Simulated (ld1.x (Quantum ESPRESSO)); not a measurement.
PBE TM dataset for francium (Fr), scalar-relativistic all-electron reference.

The input file (ld1.x (Quantum ESPRESSO) 7.5):

```
&input
   title='Fr', zed=87., rel=1, dft='PBE', iswitch=3,
   config='[Rn] 6d0 7s0 7p0',
   nld=3, rlderiv=4.55, eminld=-3.0, emaxld=5.0, deld=0.02
 /
 &inputp
   pseudotype=2, tm=.true., lloc=0,
   nlcc=.true.,
   file_pseudopw='Fr.UPF', file_wfcaegen='ae.wfc', file_wfcncgen='nc.wfc', file_beta='beta', file_chi='chi'
 /
3
6P  2  1   6.00   0.00  3.40  3.40  0.0
6D  3  2   0.00   0.00  4.20  4.20  0.0
7S  1  0   0.00   0.00  3.75  3.75  0.0
 &test
   configts(1)='6p6 6d0 7s0 7p0'
 /
```

Command:

```bash
ld1.x < Fr.in > Fr.out
```

Resulting log (shortened: banner, matrices, multipoles, cross overlaps and the repeated all-electron block are left out):

```
Program LD1 v.7.5
     --------------------------- All-electron run ----------------------------

     Fr
     scalar relativistic calculation

     atomic number is 87.00
     dft =PBE   lsd =0 sic =0 latt =0  beta=0.20 tr2=1.0E-14
     Exchange-correlation= PBE
                           (   1   4   3   4   0   0   0)
     mesh =1287 r(mesh) = 100.39294 a.u. xmin = -7.00 dx = 0.01250
     1 Ry =  13.60569312 eV, c = 137.03599908

     n l     nl                  e(Ry)          e(Ha)          e(eV)
     1 0     1S 1( 2.00)     -7454.6466     -3727.3233   -101425.6334
     2 0     2S 1( 2.00)     -1364.0355      -682.0178    -18558.6487
     2 1     2P 1( 6.00)     -1152.5132      -576.2566    -15680.7408
     3 0     3S 1( 2.00)      -336.7611      -168.3805     -4581.8680
     3 1     3P 1( 6.00)      -277.1767      -138.5884     -3771.1817
     4 0     4S 1( 2.00)       -81.7738       -40.8869     -1112.5888
     4 1     4P 1( 6.00)       -62.2811       -31.1405      -847.3772
     3 2     3D 1(10.00)      -221.1623      -110.5812     -3009.0670
     5 0     5S 1( 2.00)       -16.6912        -8.3456      -227.0959
     5 1     5P 1( 6.00)       -10.9404        -5.4702      -148.8519
     4 2     4D 1(10.00)       -41.2097       -20.6048      -560.6859
     6 0     6S 1( 2.00)        -2.4798        -1.2399       -33.7395
     5 2     5D 1(10.00)        -4.6247        -2.3123       -62.9222
     4 3     4F 1(14.00)       -18.3371        -9.1686      -249.4894
     6 1     6P 1( 6.00)        -1.2799        -0.6400       -17.4142
     6 2     6D 1( 0.00)        -0.2986        -0.1493        -4.0624
     7 0     7S 1( 0.00)        -0.4369        -0.2184        -5.9441
     7 1     7P 1( 0.00)        -0.2453        -0.1227        -3.3375

     final scf error:  3.6E-15 reached in  24 iterations

     Etot =  -48516.911994 Ry,  -24258.455997 Ha, -660106.215867 eV

     Ekin =   55907.443293 Ry,   27953.721647 Ha,  760659.516737 eV
     Encl = -121885.601715 Ry,  -60942.800857 Ha,-1658338.093045 eV
     Eh   =   18316.786059 Ry,    9158.393030 Ha,  249212.570124 eV
     Exc  =    -855.539632 Ry,    -427.769816 Ha,  -11640.209683 eV

     normalization and overlap integrals

     s(1S/1S) =  1.000000  <r> =   0.0148  <r2> =    0.0003  r(max) =   0.0090
     s(2S/2S) =  1.000000  <r> =   0.0622  <r2> =    0.0046  r(max) =   0.0528
     s(2P/2P) =  1.000000  <r> =   0.0572  <r2> =    0.0040  r(max) =   0.0443
     s(3S/3S) =  1.000000  <r> =   0.1604  <r2> =    0.0295  r(max) =   0.1491
     s(3P/3P) =  1.000000  <r> =   0.1635  <r2> =    0.0310  r(max) =   0.1491
     s(4S/4S) =  1.000000  <r> =   0.3501  <r2> =    0.1382  r(max) =   0.3317
     s(4P/4P) =  1.000000  <r> =   0.3751  <r2> =    0.1597  r(max) =   0.3531
     s(3D/3D) =  1.000000  <r> =   0.1484  <r2> =    0.0258  r(max) =   0.1220
     s(5S/5S) =  1.000000  <r> =   0.7497  <r2> =    0.6283  r(max) =   0.7023
     s(5P/5P) =  1.000000  <r> =   0.8475  <r2> =    0.8069  r(max) =   0.7859
     s(4D/4D) =  1.000000  <r> =   0.3914  <r2> =    0.1764  r(max) =   0.3576
     s(6S/6S) =  1.000000  <r> =   1.7601  <r2> =    3.4723  r(max) =   1.5826
     s(5D/5D) =  1.000000  <r> =   1.0341  <r2> =    1.2211  r(max) =   0.9018
     s(4F/4F) =  1.000000  <r> =   0.3972  <r2> =    0.1863  r(max) =   0.3156
     s(6P/6P) =  1.000000  <r> =   2.2364  <r2> =    5.6594  r(max) =   1.9330
     s(6D/6D) =  1.000000  <r> =   4.1559  <r2> =   20.2164  r(max) =   3.2677
     s(7S/7S) =  1.000000  <r> =   4.6464  <r2> =   24.1689  r(max) =   4.1437
     s(7P/7P) =  1.000000  <r> =   6.2908  <r2> =   44.6238  r(max) =   5.5239

     ------------------------ End of All-electron run ------------------------

     --------------------- Generating NC pseudopotential ---------------------

      Generating local pot.: lloc=0, matching radius rcloc =   3.7500

      Computing core charge for nlcc:

       r > 1.56 : true rho core
       r < 1.56 : rho core = a sin(br)/r    a=   6.86  b=   1.68

      Integrated core pseudo-charge :   8.96

      Wfc   6P  rcut= 3.435  Using Troullier-Martins method

      Wfc   6D  rcut= 4.196  Using Troullier-Martins method

     ------------------- End of pseudopotential generation -------------------

     Computing logarithmic derivative in   4.55107
     Computing logarithmic derivative in   4.55107
     Computing the partial wave expansion
       no projector for channel:   0
     R is outside the sphere for l=    1 j= 0.00
     R is outside the sphere for l=    2 j= 0.00

     ---------------------- Testing the pseudopotential ----------------------

     Fr
     scalar relativistic calculation

     atomic number is 87.00   valence charge is  7.00
     dft =PBE   lsd =0 sic =0 latt =0  beta=0.20 tr2=1.0E-14
     mesh =1287 r(mesh) = 100.39294 xmin = -7.00 dx = 0.01250

     n l     nl             e AE (Ry)        e PS (Ry)    De AE-PS (Ry)
     2 1     6P   1( 6.00)       -1.27992       -1.27992        0.00000
     3 2     6D   1( 0.00)       -0.29858       -0.29858       -0.00000
     1 0     7S   1( 0.00)       -0.43689       -0.43689        0.00000
     3 1     7P   1( 0.00)       -0.24530       -0.22766       -0.01765  !

     eps = 2.3E-15  iter =  4

     Etot =  -48516.911994 Ry,  -24258.455997 Ha, -660106.215867 eV
     Etotps =   -32.020961 Ry,     -16.010480 Ha,    -435.667366 eV

     Ekin =       6.892406 Ry,       3.446203 Ha,      93.775968 eV
     Encl =     -23.459901 Ry,     -11.729950 Ha,    -319.188213 eV
     Ehrt =      14.638191 Ry,       7.319095 Ha,     199.162733 eV
     Ecxc =     -15.758928 Ry,      -7.879464 Ha,    -214.411141 eV
     (Ecc =     -10.334982 Ry,      -5.167491 Ha,    -140.614590 eV)
     Epseu=     -14.332729 Ry,      -7.166365 Ha,    -195.006713 eV

     ---------------------- End of pseudopotential test ----------------------
```

Generation and configuration tests took about 1.8 s on one core of a shared server CPU.
